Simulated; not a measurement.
`[AlH2][SiH2]Cl` + `C=C[SiH](N)Cl` → `C=C[SiH](Cl)N[SiH2]Cl` + `[AlH3]`  (cleavage of the Si–Al bond)

Computed with an electronic-structure code on PBE0-D4/def2-TZVP structures; ΔE is electronic, products minus reactants. CCSD(T)/CBS is the MP2 limit (def2-TZVPP, def2-QZVPP) plus CCSD(T) − MP2 in def2-TZVPP, frozen cores. This one scheme is used for every species. Functionals use def2-TZVPP. B3LYP here is the variant with VWN-RPA as its local correlation; programs differ in this. One conformer a species, not always the lowest.

```
             level  ΔE (kJ/mol)  difference from CCSD(T)/CBS
            PBE-D4        -46.6                         19.7
         r2SCAN-D4        -61.0                          5.3
           PBE0-D4        -53.4                         12.9
          B3LYP-D4        -66.8                         -0.5
           ωB97X-V        -65.2                          1.1
           ωB97M-V        -71.6                         -5.3
            B2PLYP        -64.7                          1.6
               PBE        -38.9                         27.4
            r2SCAN        -58.1                          8.2
              PBE0        -46.2                         20.1
             B3LYP        -55.0                         11.3
     HF/def2-TZVPP        -72.7                         -6.4
    MP2/def2-TZVPP        -77.9                        -11.6
SCS-MP2/def2-TZVPP        -76.9                        -10.6
   CCSD/def2-TZVPP        -67.8                         -1.5
CCSD(T)/def2-TZVPP        -67.8                         -1.5
     HF/def2-QZVPP        -73.9                         -7.6
    MP2/def2-QZVPP        -77.5                        -11.2
SCS-MP2/def2-QZVPP        -76.4                        -10.1
      HF/CBS(def2)        -74.1                         -7.8
     MP2/CBS(def2)        -76.4                        -10.1
    CCSD/CBS(def2)        -66.3                          0.0
       CCSD(T)/CBS        -66.3                            0
```

Largest T1 diagnostic among the species: 0.010.

From PBE to PBE0 (25 % exact exchange), in def2-TZVPP and without D4, ΔE moves by −7.3 kJ/mol. The D4 term adds −11.8 kJ/mol with B3LYP and −7.2 kJ/mol with PBE0; it sums over pairs of atoms, weighted by their polarisabilities, and B3LYP, whose exchange is more repulsive, gets the larger term.

CCSD(T)/CBS has its own doubt, a few kJ/mol and more with outer-core shells, so smaller differences from it don't rank the levels.

Wall-clock times of runs on species here (4 to 14 atoms): PBE-D4/def2-TZVPP single point (4 runs), 0.4 to 4.3 s each on 2 to 4 threads, plus one NVIDIA H100 GPU for one of the runs; CCSD(T)/def2-QZVPP single point, 4.9 s on 2 threads; wB97M-V/def2-TZVPP single point (4 runs), 1.4 to 13 s each on 2 to 4 threads, plus one NVIDIA H100 GPU for one of the runs; PBE0-D4/def2-TZVP vibrational analysis (3 runs), 6 s to 2.9 min each on 2 to 4 threads. They ran on AMD EPYC 7R13 or Arm Neoverse V1 (where recorded). Some hosts and some GPUs were shared with other jobs. The program was a development build.
